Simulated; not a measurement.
Reaction (formal exchange of groups at a Mg–N bond): `[NH2][Mg][F]` + `CCC` → `C[CH](C)[Mg][F]` + NH₃

Isolated molecules relaxed with PBE0-D4/def2-TZVP; ΔE leaves out vibrations. CCSD(T)/CBS is the MP2 limit (def2-TZVPP, def2-QZVPP) plus CCSD(T) − MP2 in def2-TZVPP, frozen cores. This one scheme is used for every species. Functionals use def2-TZVPP. B3LYP here is the variant with VWN-RPA as its local correlation; programs differ in this. For Mg outer-core shells are correlated without core-valence functions, which leaves a few kJ/mol of doubt a bond. One conformer a species, not always the lowest.

Task: Is it downhill or uphill in electronic energy at CCSD(T)/CBS, and by how much? (Estimate.)

Result: Computed: Uphill: ΔE = +22.7 kcal/mol.

Task: What do these levels give: LDA (SPW92), B3LYP-D4, BHLYP-D4, B2PLYP, MP2/def2-TZVPP, CCSD/def2-TZVPP? (Best estimate.)

Result: The calculation gave: LDA (SPW92) 20.6, B3LYP-D4 23.0, BHLYP-D4 24.5, B2PLYP 23.8, MP2/def2-TZVPP 23.3, CCSD/def2-TZVPP 23.6 kcal/mol.

Largest T1 diagnostic among the species: 0.011.

Leaving LDA and LC-ωPBE aside and taking each functional with its dispersion term where it has one, the values, not all of them listed here, spread over 4.0 kcal/mol, from PBE-D4 to BHLYP-D4. In def2-TZVPP, CCSD(T) changes the Hartree–Fock value by −4.7 kcal/mol (the triples alone add −0.9 kcal/mol) and MP2 changes it by −4.1 kcal/mol. The D4 term adds −0.7 kcal/mol with B3LYP and −0.4 kcal/mol with PBE0; it sums over pairs of atoms, weighted by their polarisabilities, and B3LYP, whose exchange is more repulsive, gets the larger term.

Wall-clock times of runs on species here (4 to 12 atoms): PBE0-D4/def2-TZVPP single point (4 runs), 0.46 to 3 s each on 2 to 4 threads; BHLYP-D4/def2-TZVPP single point (4 runs), 0.97 to 3 s each on 2 to 4 threads; CCSD(T)/def2-QZVPP single point, 10 s on 2 threads; PBE0-D4/def2-TZVP vibrational analysis (4 runs), 7.5 s to 2.8 min each on 2 to 4 threads. They ran on AMD EPYC 7R13 or Arm Neoverse V1 (where recorded). Some hosts were shared with other jobs. The program was a development build.
